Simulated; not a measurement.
Gas-phase reaction 0.5 R1 + 0.5 R2 → P1, each structure at its B3LYP-D3(BJ)/def2-TZVP stationary point, reached from a drawn start (curvature not checked).
R1: Na2 (SMILES [Na][Na]), charge 0, multiplicity 1.
R2: K2 (SMILES [K][K]), charge 0, multiplicity 1.
P1, KNa (SMILES [Na][K]) (charge 0, multiplicity 1):
```
atom   x (Å)   y (Å)    z (Å)
----  ------  ------  -------
Na    0.0000  0.0000  -1.7542
K     0.0000  0.0000   1.7542
```

P less R. No zero-point or thermal terms; no spin–orbit coupling.

Programs: an electronic-structure code (Gaussian orbitals). Each number belongs to the level named beside it.

Total energies in hartree:

```csv
structure,PBE/def2-TZVPP,r2SCAN/def2-TZVPP,wB97M-V/def2-TZVPP
R1,-324.349274,-324.510676,-324.543403
R2,-1199.402950,-1199.754938,-1199.780536
P1,-761.876387,-762.133237,-762.162410
```

Q: Work out the reaction energy at each level in kJ/mol (1 hartree = 2625.49964 kJ/mol), and say how far PBE/def2-TZVPP lies from wB97M-V/def2-TZVPP.

A: 
- PBE/def2-TZVPP: (-761.876387) − 0.5 × (-324.349274) − 0.5 × (-1199.402950) = -0.000275 hartree = -0.7 kJ/mol
- r2SCAN/def2-TZVPP: (-762.133237) − 0.5 × (-324.510676) − 0.5 × (-1199.754938) = -0.000430 hartree = -1.1 kJ/mol
- wB97M-V/def2-TZVPP: (-762.162410) − 0.5 × (-324.543403) − 0.5 × (-1199.780536) = -0.000441 hartree = -1.2 kJ/mol
PBE/def2-TZVPP less wB97M-V/def2-TZVPP, taken between the rounded values above: 0.5 kJ/mol (the unrounded energies give slightly less). wB97M-V/def2-TZVPP is the level counted from, a functional with errors of its own; no coupled-cluster or measured value stands here.

The program is a first-principles code.
